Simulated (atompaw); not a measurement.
Plane-wave convergence, PAW (atompaw) potential for Os

atompaw 4.2.0.5 input, output lines left out:

```
Os 76
GGA-PBESOL scalarrelativistic loggrid 2001 logderivrange -9 5 351
6 6 5 4 0 0
6 0 1.5
6 1 0
5 2 6
0 0 0
c
c
c
c
v
v
c
c
c
v
v
c
c
v
c
2
2.40 2.10 2.05 1.85
n
n
y
2.5
n
bloechl sinc
3 1 troulliermartins
```

The pseudo-atom Hamiltonian at the reference potential is diagonalised in spherical Bessel functions j_l(qr) that vanish at 20 bohr, with q² up to the cutoff. All-electron valence levels (Ry): 5s -7.0181, 6s -0.7054, 5p -4.0252, 6p -0.2956, 5d -0.7430.

Q: How do the lowest levels (Ry) of each channel move with the cutoff, and are there ghosts?

A:

| cutoff (Ry) | s #1 | s #2 | s #3 | p #1 | p #2 | d #1 | f #1 | f #2 | Σ f·Δε (mRy) |
| --- | --- | --- | --- | --- | --- | --- | --- | --- | --- |
| 8 | -5.7146 | -0.6213 | -0.0970 | -2.3562 | -0.1942 | -0.2505 | 0.0341 | 0.1410 | 15701.9 |
| 12 | -6.6264 | -0.6760 | -0.1037 | -3.1678 | -0.2436 | -0.4061 | 0.0341 | 0.1409 | 7993.0 |
| 21 | -7.0025 | -0.7017 | -0.1071 | -3.9021 | -0.2862 | -0.6523 | 0.0341 | 0.1409 | 1319.2 |
| 30 | -7.0144 | -0.7049 | -0.1076 | -4.0174 | -0.2945 | -0.7250 | 0.0341 | 0.1409 | 162.6 |
| 40 | -7.0158 | -0.7051 | -0.1076 | -4.0245 | -0.2955 | -0.7422 | 0.0341 | 0.1408 | 13.6 |
| 50 | -7.0175 | -0.7053 | -0.1076 | -4.0247 | -0.2955 | -0.7429 | 0.0341 | 0.1408 | 5.0 |
| 70 | -7.0181 | -0.7054 | -0.1076 | -4.0251 | -0.2955 | -0.7430 | 0.0341 | 0.1408 | 0.6 |
| 90 | -7.0181 | -0.7054 | -0.1076 | -4.0252 | -0.2956 | -0.7430 | 0.0341 | 0.1408 | 0.1 |
| 400 | -7.0181 | -0.7054 | -0.1076 | -4.0252 | -0.2956 | -0.7430 | 0.0341 | 0.1408 | 0.0 |

Result: no extra level below or beside the all-electron valence levels (s, p, d, f tested); 10 mRy is reached at 45 Ry and 1 mRy at 70 Ry.

Time and hardware: the atompaw run behind this took 17 s of wall time on one thread (processor not recorded).
